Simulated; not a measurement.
Reaction (formal exchange of groups at a C–F bond): `BC(O)CF` + BH₃ → `BCC(B)O` + H–F

Isolated molecules relaxed with PBE0-D4/def2-TZVP; ΔE leaves out vibrations. CCSD(T)/CBS is the MP2 limit (def2-TZVPP, def2-QZVPP) plus CCSD(T) − MP2 in def2-TZVPP, frozen cores. This one scheme is used for every species. Functionals use def2-TZVPP. Each species was taken in one conformer, which may not be the lowest. Close contacts that the SMILES don't draw, and that count in the energies: O···B 1.70 Å in `BC(O)CF`.

| level | ΔE (kJ/mol) |
| --- | --- |
| r2SCAN-D4 | -82.3 |
| ωB97X-V | -77.1 |
| PBE | -79.2 |
| PBE0 | -84.5 |
| HF/def2-TZVPP | -79.8 |
| HF/def2-QZVPP | -80.8 |
| HF/CBS(def2) | -80.9 |
| MP2/CBS(def2) | -100.2 |

Question: What does CCSD(T)/CBS give? (Estimate.)

Answer: Computed: -92.6 kJ/mol. The listed levels differ from it by 10.3, 15.5, 13.4, 8.1, 12.8, 11.8, 11.7, -7.6 kJ/mol.

Largest T1 diagnostic among the species: 0.012.

In def2-TZVPP, CCSD(T) changes the Hartree–Fock value by −4.7 kJ/mol (the triples alone add +1.2 kJ/mol) and MP2 changes it by −12.3 kJ/mol. The D4 term adds −6.5 kJ/mol with B3LYP and −3.6 kJ/mol with PBE0; it sums over pairs of atoms, weighted by their polarisabilities, and B3LYP, whose exchange is more repulsive, gets the larger term. From PBE to PBE0 (25 % exact exchange), in def2-TZVPP and without D4, ΔE moves by −5.3 kJ/mol.

CCSD(T)/CBS has its own doubt, a few kJ/mol and more with outer-core shells, so smaller differences from it don't rank the levels.

B3LYP here is the variant with VWN-RPA as its local correlation; programs differ in this.

Wall-clock times of runs on species here (2 to 13 atoms): PBE0-D4/def2-TZVPP single point (4 runs), 0.15 to 2.1 s each; wB97X-V/def2-TZVPP single point (4 runs), 0.4 to 6 s each; PBE0-D4/def2-TZVP relaxation (4 runs), 0.76 to 81 s each; CCSD(T)/def2-TZVPP single point (4 runs), 0.25 s to 2 min each. They ran on 2 to 4 threads of Arm Neoverse V2 or Intel Xeon Platinum 8488C (where recorded). Some hosts were shared, so the times are rough. The program was a development build.
